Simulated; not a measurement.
The numbers below are computed, except where a source is named.
Isoelectronic series with 56 electrons, each ion in its NIST ground configuration. Code: a radial shooting solver on a logarithmic mesh with Libxc functionals. Model: Dirac Kohn-Sham, PBE, spin-unpolarised, spherical densities, finite nucleus; open shells fill j = l - 1/2 first; Fermi nuclear charge, rms radius of each element as measured or else 0.836 A^(1/3) + 0.57 fm. Total energies (hartree) and orbital eigenvalues (eV):

ion,configuration,E (hartree),4d5/2,4d3/2,4p3/2
Ba,[Xe] 6s2,-8138.9916,-88.5121,-91.1256,-176.1571
Pr3+,[Xe] 4f2,-9240.7665,-138.9010,-142.5512,-239.1488
Sm6+,[Kr] 4d10 4f4 5s2 5p4,-10425.1304,-211.3473,-216.2567,-324.6276
Tb9+,[Kr] 4d10 4f6 5s2 5p2,-11695.6318,-295.8308,-302.2710,-422.8113
Er12+,[Kr] 4d10 4f8 5s2,-13054.0582,-393.5820,-401.8788,-535.0865
Lu15+,[Kr] 4d10 4f10,-14501.3578,-504.9838,-515.5125,-661.9111
W18+,[Kr] 4d10 4f10,-16042.0538,-648.7628,-662.2909,-822.7625
Ir21+,[Kr] 4d10 4f10,-17676.8206,-809.2051,-826.3525,-1001.169
Hg24+,[Kr] 4d10 4f10,-19408.6702,-985.9371,-1007.399,-1196.790
Bi27+,[Kr] 4d10 4f10,-21241.0598,-1178.736,-1205.288,-1409.461
Rn30+,[Kr] 4d10 4f10,-23177.5909,-1387.466,-1419.971,-1639.121

Timing: 11 timed runs behind this took 0.13 to 0.15 s of wall time each (median 0.13 s), on one thread (processor not recorded).
